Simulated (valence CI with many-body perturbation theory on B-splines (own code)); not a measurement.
**E1 line list for Hs103+**

Calculated by valence CI with perturbative core correlation (CI+MBPT): three valence electrons over a frozen Dirac-Fock core [He], radial functions for each j: 11 s, 11 p, 10 d, 8 f, 5 g, 2 h, with the one-electron correlation potential Σ1 (screened to all orders), the two-electron term Σ2, the three-electron term Σ3, Breit, model QED; selected single and double excitations, second order for the rest, scaled by the run's own slope (own B-spline code, finite nucleus).

The last digits are not significant, and no measured levels were compared; by estimate large intervals hold to a few tenths of a per cent, small ones and those within an open d or f shell to about a per cent.

Lines 201 to 250 of 589 in falling wavelength, among levels below 43376 eV, chosen from the strongest by gf and those to the six lowest levels. Wavelengths and rates use the calculated energies. Electric multipoles are in the length gauge with retardation, E1 and E2 with the static RPA response of the core. Weak lines are less certain than strong ones. Lines between different terms over intervals too small for the method are left out, as are lines whose strength nearly cancels. The highest levels of a list are the least certain.

Levels are named by their leading jj configuration (3d3/2^4 stands for four electrons in 3d with j = 3/2), which in mixed levels can hold well under half, so a name can repeat and another be missing. Letters in brackets count levels of one name in rising energy.

```
λ vac (nm)                       Upper                       Lower   A (s⁻¹)  log gf  Branch %
    0.3599      (2s 2p1/2 5g7/2) J=9/2      (2s 2p1/2 4f5/2) J=7/2  4.94e+14    0.98      93.5
    0.3599  (2s 2p1/2 5g7/2) J=7/2 [b]      (2s 2p1/2 4f5/2) J=7/2  4.07e+13   -0.20       7.7
    0.3594      (2s 2p1/2 5f7/2) J=5/2      (2s 2p1/2 4d5/2) J=3/2  2.68e+14    0.49      29.8
    0.3594       (2p1/2^2 5f7/2) J=7/2       (2p1/2^2 4d5/2) J=5/2  3.02e+14    0.67      34.0
    0.3592  (2s 2p1/2 5f7/2) J=7/2 [b]  (2s 2p1/2 4d5/2) J=5/2 [b]  2.75e+14    0.63      30.5
    0.3591      (2s 2p1/2 5f7/2) J=5/2  (2s 2p1/2 4d5/2) J=5/2 [b]  3.24e+13   -0.43       3.6
    0.3590  (2s 2p1/2 5f7/2) J=7/2 [a]  (2s 2p1/2 4d5/2) J=5/2 [a]  2.99e+14    0.66      33.1
    0.3587      (2s 2p1/2 5f7/2) J=9/2      (2s 2p1/2 4d5/2) J=7/2  3.02e+14    0.76      33.3
    0.3586  (2s 2p1/2 5f7/2) J=7/2 [b]      (2s 2p1/2 4d5/2) J=7/2  2.45e+13   -0.42       2.7
    0.3586          (2s^2 5f7/2) J=7/2          (2s^2 4d5/2) J=5/2  2.99e+14    0.66      32.6
    0.3509       (2p1/2^2 5d3/2) J=3/2       (2p1/2^2 4p3/2) J=3/2  3.21e+13   -0.63       4.5
    0.3504      (2s 2p1/2 5d3/2) J=5/2      (2s 2p1/2 4p3/2) J=5/2  2.76e+13   -0.52       4.0
    0.3503  (2s 2p1/2 5d3/2) J=3/2 [a]  (2s 2p1/2 4p3/2) J=3/2 [a]  3.12e+13   -0.64       2.5
    0.3497          (2s^2 5d3/2) J=3/2          (2s^2 4p3/2) J=3/2  3.20e+13   -0.63       1.5
    0.3404      (2s 2p1/2 5f5/2) J=3/2      (2s 2p1/2 4d3/2) J=1/2  2.15e+14    0.17      22.1
    0.3401  (2s 2p1/2 5f5/2) J=5/2 [b]  (2s 2p1/2 4d3/2) J=3/2 [b]  2.35e+14    0.39      24.6
    0.3401       (2p1/2^2 5f5/2) J=5/2       (2p1/2^2 4d3/2) J=3/2  2.86e+14    0.47      31.1
    0.3401      (2s 2p1/2 5f5/2) J=3/2  (2s 2p1/2 4d3/2) J=3/2 [b]  6.86e+13   -0.32       7.1
    0.3397  (2s 2p1/2 5f5/2) J=5/2 [a]  (2s 2p1/2 4d3/2) J=3/2 [a]  2.81e+14    0.46      29.4
    0.3396          (2s^2 5f5/2) J=5/2          (2s^2 4d3/2) J=3/2  2.86e+14    0.47      29.0
    0.3395      (2s 2p1/2 5f5/2) J=7/2      (2s 2p1/2 4d3/2) J=5/2  2.85e+14    0.60      30.3
    0.3394  (2s 2p1/2 5f5/2) J=5/2 [b]      (2s 2p1/2 4d3/2) J=5/2  4.66e+13   -0.32       4.9
    0.3381       (2p1/2^2 5d5/2) J=5/2       (2p1/2^2 4p3/2) J=3/2  1.60e+14    0.22       9.0
    0.3378      (2s 2p1/2 5d5/2) J=3/2      (2s 2p1/2 4p3/2) J=1/2  1.21e+14   -0.08       6.9
    0.3377  (2s 2p1/2 5d5/2) J=5/2 [b]  (2s 2p1/2 4p3/2) J=3/2 [b]  1.35e+14    0.14       7.6
    0.3377      (2s 2p1/2 5d5/2) J=7/2      (2s 2p1/2 4p3/2) J=5/2  1.60e+14    0.34       9.0
    0.3377  (2s 2p1/2 5d5/2) J=5/2 [a]  (2s 2p1/2 4p3/2) J=3/2 [a]  1.60e+14    0.22       9.1
    0.3377      (2s 2p1/2 5d5/2) J=3/2  (2s 2p1/2 4p3/2) J=3/2 [b]  3.76e+13   -0.59       2.1
    0.3376  (2s 2p1/2 5d5/2) J=5/2 [b]      (2s 2p1/2 4p3/2) J=5/2  2.47e+13   -0.60       1.4
    0.3373          (2s^2 5d5/2) J=5/2          (2s^2 4p3/2) J=3/2  1.60e+14    0.22       9.2
    0.2999      (2s 2p1/2 5p1/2) J=3/2     (2s 2p1/2 4s) J=1/2 [b]  5.13e+13   -0.56       3.4
    0.2999       (2p1/2^2 5p1/2) J=1/2      (2p1/2 2p3/2 3s) J=1/2  5.83e+13   -0.80       3.4
    0.2990       (2p1/2^2 5p1/2) J=1/2          (2p1/2^2 4s) J=1/2  6.56e+13   -0.76       3.9
    0.2988  (2s 2p1/2 5p1/2) J=1/2 [a]     (2s 2p1/2 4s) J=1/2 [a]  1.19e+14   -0.50      11.9
    0.2986      (2s 2p1/2 5p1/2) J=3/2         (2s 2p1/2 4s) J=3/2  6.64e+13   -0.45       4.4
    0.2982          (2s^2 5p1/2) J=1/2             (2s^2 4s) J=1/2  1.25e+14   -0.48      21.2
    0.2978  (2s 2p1/2 5p1/2) J=1/2 [b]         (2s 2p1/2 4s) J=3/2  1.06e+14   -0.55      12.3
    0.2656  (2s 2p1/2 5d3/2) J=3/2 [b]  (2s 2p1/2 4p1/2) J=1/2 [b]  3.86e+13   -0.79       1.8
    0.2646       (2p1/2^2 5d3/2) J=3/2       (2p1/2^2 4p1/2) J=1/2  6.87e+13   -0.54       9.7
    0.2645          (2s^2 5d3/2) J=3/2          (2s^2 4p1/2) J=1/2  6.89e+13   -0.54       3.2
    0.2644  (2s 2p1/2 5d3/2) J=3/2 [a]  (2s 2p1/2 4p1/2) J=1/2 [a]  6.64e+13   -0.56       5.3
    0.2642      (2s 2p1/2 5d3/2) J=5/2      (2s 2p1/2 4p1/2) J=3/2  6.87e+13   -0.36      10.0
    0.1937       (2p1/2^2 4p1/2) J=1/2       (2p1/2^2 3d3/2) J=3/2  1.83e+14   -0.69       6.9
    0.1936  (2s 2p1/2 4p1/2) J=1/2 [a]  (2s 2p1/2 3d3/2) J=3/2 [a]  1.78e+14   -0.70      12.8
    0.1935      (2s 2p1/2 4p1/2) J=3/2      (2s 2p1/2 3d3/2) J=5/2  1.37e+14   -0.51       6.8
    0.1935          (2s^2 4p1/2) J=1/2          (2s^2 3d3/2) J=3/2  1.83e+14   -0.69      22.3
    0.1932         (2s 2p1/2 4s) J=3/2  (2s 2p1/2 3p3/2) J=3/2 [b]  1.05e+14   -0.63       7.7
    0.1932          (2p1/2^2 4s) J=1/2       (2p1/2^2 3p3/2) J=3/2  2.51e+14   -0.55      15.2
    0.1929     (2s 2p1/2 4s) J=1/2 [a]  (2s 2p1/2 3p3/2) J=3/2 [a]  4.77e+14   -0.27      35.2
    0.1928         (2s 2p1/2 4s) J=3/2      (2s 2p1/2 3p3/2) J=5/2  3.63e+14   -0.09      26.5
```

Question: How does gf follow from A for the line at 0.3504 nm?

Answer: gf = 1.4992 × (2J+1)_upper × A / σ², with σ = 28541558 cm⁻¹ and 2J+1 = 6: gf = 0.305.

Timing: the calculation behind this took 88 s (wall time) on one thread of Arm Neoverse V1. The host was shared with other jobs.
